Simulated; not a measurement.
A nudged elastic band was laid between two geometries of C3H9NOSi (15 atoms, charge 0, multiplicity 1).

All numbers below come from RKS PBE-D4/cc-pVDZ.

```yaml
movable_images: 5
climbing_image: yes
spring: 5.0 eV/Å²
optimiser: quadratic models (default)
start_path: through a guess of the saddle point
force_threshold: 0.03 eV/Å
iteration_limit: 60
end_points: relaxed
```

First end point:

```xyz
15
Properties=species:S:1:pos:R:3
N 0.213 -2.247 -0.683
Si 1.201 -1.019 0.131
C 0.688 0.694 -0.524
C -0.791 0.955 -0.358
C -1.355 1.489 0.900
O -1.223 2.331 -0.262
H 0.567 -3.205 -0.565
H -0.774 -2.258 -0.395
H 1.099 -0.985 1.648
H 2.633 -1.322 -0.240
H 0.973 0.764 -1.595
H 1.262 1.469 0.026
H -1.454 0.328 -0.987
H -2.391 1.236 1.194
H -0.670 1.720 1.737
```

Last end point:

```xyz
15
Properties=species:S:1:pos:R:3
N 0.353 -2.467 -0.416
Si 1.225 -1.038 0.155
C 0.650 0.657 -0.525
C -0.821 0.903 -0.295
C -1.327 1.529 0.943
O -1.287 2.270 -0.291
H -0.630 -2.523 -0.122
H 0.386 -2.628 -1.430
H 1.066 -1.025 1.657
H 2.676 -1.227 -0.220
H 0.883 0.710 -1.611
H 1.246 1.455 -0.030
H -1.503 0.205 -0.821
H -2.336 1.278 1.321
H -0.602 1.849 1.715
```

Q: Which bonds break or form, and what moves?

A: No bond is made or broken. The dihedral H8–N1–Si2–C3 goes from -71 to 61°.

Q: Give the energies along the band, and the barrier.

A: The forces met the threshold. The highest image is number 3 of 0 to 6, 6.4 kJ/mol above the first end and 5.2 kJ/mol above the last; the last end lies 1.2 kJ/mol above the first. A vibrational analysis at the climbing image gives one clearly imaginary mode, 198i cm⁻¹: a first-order saddle point.

```tsv
image	path coordinate (Å)	energy (kJ/mol)	dihedral H8–N1–Si2–C3 (°)
0	0.00	0.0	-71
1	0.58	0.7	-58
2	1.15	3.9	-32
3	1.73	6.4	-1
4	2.17	5.0	21
5	2.60	2.4	41
6	3.04	1.2	61
```

Q: What is the geometry of the highest image?

A: 
```xyz
15
Properties=species:S:1:pos:R:3
N 0.412 -2.380 -0.661
Si 1.226 -1.041 0.158
C 0.634 0.629 -0.546
C -0.830 0.892 -0.288
C -1.297 1.545 0.951
O -1.278 2.265 -0.299
H -0.013 -3.093 -0.061
H -0.265 -2.119 -1.385
H 0.957 -1.093 1.649
H 2.724 -1.121 -0.036
H 0.848 0.655 -1.637
H 1.245 1.435 -0.088
H -1.534 0.192 -0.781
H -2.300 1.314 1.355
H -0.549 1.869 1.698
```

Q: What are the harmonic wavenumbers there?

A: 198i, 51, 82, 130, 252, 365, 373, 386, 527, 638, 671, 750, 789, 804, 832, 840, 911, 925, 948, 997, 1055, 1085, 1107, 1132, 1167, 1251, 1363, 1390, 1464, 1510, 2104, 2113, 2969, 2995, 3005, 3028, 3086, 3464, 3555 cm⁻¹.

The band took 10 iterations and about 6 core-minutes.

Time of the run: 3 min on 2 threads of Arm Neoverse V1, with other jobs on the host, peak memory 0.19 GiB.
